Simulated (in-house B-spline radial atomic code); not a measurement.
Whole-atom quantities along the 84-electron series, configuration [Xe] 4f14 5d10 5f4 6s2. Computed with a B-spline radial code for spherical atoms: non-relativistic Hartree-Fock, average of the configuration, point nuclei.

For ions that NIST doesn't list, the configuration is carried over from the isoelectronic series.

This level leaves out relativity, spin-orbit splitting included, which matters for heavy ions.

```csv
ion,Z,E/Z² (Eh),Σ<r²> (bohr²),n(0)/Z³ (bohr⁻³),Lamb diamagnetic shielding (ppm),repulsion over attraction
Es15+,99,-3.1099,20.829,0.7237,12808.8,0.14669
Fm16+,100,?,?,?,?,?
Md17+,101,-3.1312,18.98,0.72423,13128.4,0.14482
No18+,102,?,?,?,?,?
Lr19+,103,-3.1519,17.402,0.72475,13447.6,0.14297
Rf20+,104,?,?,?,?,?
Db21+,105,-3.172,16.037,0.72525,13766.7,0.14112
Sg22+,106,-3.1819,15.421,0.72549,13926.1,0.1402
Bh23+,107,-3.1916,14.844,0.72573,14085.6,0.13929
Hs24+,108,-3.2012,14.302,0.72597,14244.9,0.13839
Mt25+,109,-3.2106,13.793,0.72621,14404.3,0.13749
```

(1) Fill in the row of Fm16+.

(2) Fill in the row of No18+.

(3) Fill in the row of Rf20+.

(4) With what power of Z does the column «Σ<r²> (bohr²)» change over this range?

Answers

(1) E/Z² (Eh): -3.1206; Σ<r²> (bohr²): 19.866; n(0)/Z³ (bohr⁻³): 0.72397; Lamb diamagnetic shielding (ppm): 12968.6; repulsion over attraction: 0.14576.

(2) E/Z² (Eh): -3.1416; Σ<r²> (bohr²): 18.161; n(0)/Z³ (bohr⁻³): 0.72449; Lamb diamagnetic shielding (ppm): 13288; repulsion over attraction: 0.14389.

(3) E/Z² (Eh): -3.162; Σ<r²> (bohr²): 16.696; n(0)/Z³ (bohr⁻³): 0.725; Lamb diamagnetic shielding (ppm): 13607.2; repulsion over attraction: 0.14204.

(4) A fit of the logarithm of its size against log Z from Z = 99 to 109 has slope -4.27. Unscreened non-relativistic hydrogenic orbitals would give -2.

Run times: 11 timed runs behind this needed 0.08 to 0.17 s of wall time each (median 0.13 s), on one thread (processor not recorded).
